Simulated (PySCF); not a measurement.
Removing the step error of a finite difference

System: Cl4Se (SMILES Cl[Se](Cl)(Cl)Cl), singlet, at a GFN2-xTB geometry. Level: CAMB3LYP/6-31G, polarisability (PySCF). Sums are taken with unrounded values, so a last digit can differ.

Second differences of the energy in a field along z gave a polarisability along z of 39.263 bohr³ at step 0.005 and 39.303 bohr³ at step 0.02 (atomic units).

**Question.** Extrapolate to zero step.

**Answer.** The leading error of a symmetric difference goes as h², so A(h) = A0 + c h². Then c = (39.303 - (39.263))/(0.02² - 0.005²) = 106 (atomic units) and A0 = 39.263 - c × 0.005² = 39.260 bohr³. The analytic value from the same program and level is 39.260 bohr³: the smaller step missed it by 0.003, the extrapolation by 0.000.
